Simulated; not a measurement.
C2H5AsS (`C[As]1CS1`) at its PBE0-D4/def2-TZVP geometry, where that method's forces vanish. The species carries charge 0 and has multiplicity 1.

| atom | x (Å) | y (Å) | z (Å) |
| --- | --- | --- | --- |
| C1 | -0.539 | 0.102 | -1.330 |
| As2 | 1.159 | 0.292 | -0.353 |
| C3 | 0.551 | -0.359 | 1.391 |
| S4 | 0.454 | 1.437 | 1.419 |
| H5 | -1.380 | 0.158 | -0.641 |
| H6 | -0.617 | 0.902 | -2.067 |
| H7 | -0.541 | -0.858 | -1.852 |
| H8 | -0.400 | -0.882 | 1.401 |
| H9 | 1.313 | -0.793 | 2.030 |

Problem. For each bond, give half the difference of the two atoms' forces along it (eV/Å; positive pushes the atoms apart) under PBE-D4, r2SCAN-D4, B3LYP-D4, ωB97M-V in def2-TZVPP. (Estimate.)

Solution. Computed: 
```
  bond  length (Å)  PBE-D4  r2SCAN-D4  B3LYP-D4  ωB97M-V
C1–As2       1.968    0.17       0.10      0.24     0.00
 C1–H5       1.089    0.09      -0.03     -0.08    -0.04
 C1–H6       1.090    0.09      -0.03     -0.08    -0.04
 C1–H7       1.093    0.08      -0.03     -0.08    -0.04
As2–C3       1.958    0.35       0.16      0.38     0.01
As2–S4       2.224    0.48       0.16      0.48     0.03
 C3–S4       1.799    0.30       0.19      0.39     0.13
 C3–H8       1.086    0.05      -0.06     -0.16    -0.09
 C3–H9       1.085    0.06      -0.06     -0.16    -0.09
```

B3LYP here is the variant with VWN-RPA as its local correlation; programs differ in this.

Wall-clock times of runs on this molecule (9 atoms): PBE-D4/def2-TZVPP single point, 2 s; PBE0-D4/def2-TZVPP single point, 2.6 s; r2SCAN-D4/def2-TZVPP single point, 4.1 s; B97M-V/def2-TZVPP single point, 7.5 s; PBE0-D4/def2-TZVP relaxation, 27 s; PBE0-D4/def2-TZVP vibrational analysis, 1.8 min. They ran on 4 threads (processor not recorded). The program was a development build.
